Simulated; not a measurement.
The numbers below are computed, except where a source is named.
All-electron atom: neutral radon in [Rn].

Level of theory: scalar-relativistic Kohn-Sham, LDA (Slater exchange, Perdew-Zunger correlation), spin-polarised, spherical densities, finite nucleus; Fermi nuclear charge, rms radius 5.6915 fm (a radial shooting solver on a logarithmic mesh with Libxc functionals).

Energy parts (eV):
| part | energy |
|---|---|
| total | -640425.39 |
| kinetic | 733617.54 |
| electron-nucleus | -1606522.81 |
| Hartree | 243563.78 |
| exchange-correlation | -11083.90 |

Orbitals (lengths in bohr, moments of r in powers of bohr; r(max) is where P^2 peaks):
| orbital | occ. | eigenvalue (eV) | <1/r> | r(max) | <r^4> |
|---|---|---|---|---|---|
| 1s | 2 | -98476.77 | 109.1 | 0.009136 | 2.790e-07 |
| 2s | 2 | -17935.79 | 25.68 | 0.05346 | 0.00003944 |
| 2p | 6 | -15222.31 | 22.17 | 0.04491 | 0.00003378 |
| 3s | 2 | -4398.633 | 9.507 | 0.1509 | 0.001403 |
| 3p | 6 | -3630.999 | 8.502 | 0.1520 | 0.001601 |
| 3d | 10 | -2892.339 | 7.948 | 0.1239 | 0.001229 |
| 4s | 2 | -1047.731 | 4.122 | 0.3376 | 0.02967 |
| 4p | 6 | -796.2094 | 3.678 | 0.3578 | 0.04025 |
| 4d | 10 | -519.2059 | 3.317 | 0.3623 | 0.05240 |
| 4f | 14 | -217.0676 | 2.951 | 0.3203 | 0.07193 |
| 5s | 2 | -201.6256 | 1.795 | 0.7192 | 0.6197 |
| 5p | 6 | -127.8733 | 1.546 | 0.8001 | 1.058 |
| 5d | 10 | -46.4034 | 1.221 | 0.9355 | 2.823 |
| 6s | 2 | -22.1391 | 0.6979 | 1.642 | 22.83 |
| 6p | 6 | -7.8985 | 0.5172 | 2.057 | 81.87 |
| 7s | 0 | -0.7440 | 0.1997 | 5.010 | 4057 |

The highest occupied level is 6p at -7.898 eV. For comparison, the ionisation energy in NIST's Atomic Spectra Database is 10.749 eV (measured). In exact Kohn-Sham theory the highest level is minus the ionisation energy, but local and semilocal functionals leave it too shallow, through self-interaction and a potential that decays too fast; potentials with the right tail come closer. The density falls to 0.001 e/bohr^3 at r = 4.57 bohr. Summed over all electrons, <r^2> = 76.14 bohr^2, which gives a Langevin (diamagnetic) susceptibility term of -60.3 x 10^-6 cm^3/mol.

Beside tabulated values, note that scalar-relativistic runs lack spin-orbit coupling.

Cost: the calculation behind this took 0.29 s of wall time on one thread (processor not recorded).
